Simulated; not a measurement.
Species: V III. Configuration: [Ar] 3d3.

Method: scalar-relativistic Kohn-Sham, exchange-only r2SCAN, spin-polarised, spherical densities, finite nucleus; open shells are filled with parallel spins first; meta-GGA in the generalised Kohn-Sham scheme; Fermi nuclear charge, rms radius 3.6002 fm; computed with a radial shooting solver on a logarithmic mesh with Libxc functionals.

Energy parts (Ry):
part                   energy
total             -1895.15812
kinetic            1914.42831
electron-nucleus  -4488.82822
Hartree             767.55005
exchange            -88.30826

Orbitals (lengths in bohr, moments of r in powers of bohr):
| orbital | occ. | eigenvalue (Ry) | <1/r> |
|---|---|---|---|
| 1s down | 1 | -397.0555 | 22.84 |
| 1s up | 1 | -397.0524 | 22.84 |
| 2s up | 1 | -46.06088 | 4.815 |
| 2s down | 1 | -45.95662 | 4.824 |
| 2p up | 3 | -38.52593 | 4.700 |
| 2p down | 3 | -38.44620 | 4.708 |
| 3s up | 1 | -6.63621 | 1.480 |
| 3s down | 1 | -6.31705 | 1.474 |
| 3p up | 3 | -4.60732 | 1.347 |
| 3p down | 3 | -4.28688 | 1.342 |
| 3d up | 3 | -1.57133 | 1.008 |
| 3d down | 0 | -1.24077 | 0.9985 |

The highest occupied level is 3d up at -21.379 eV. The electron density at the nucleus is 9932 e/bohr^3 (large components only). Spin moment in Bohr magnetons: 3. Summed over all electrons, <r^2> = 16.73 bohr^2, which gives a Langevin (diamagnetic) susceptibility term of -13.2 x 10^-6 cm^3/mol.

The run behind this took 0.12 s of wall time on one thread (processor not recorded).
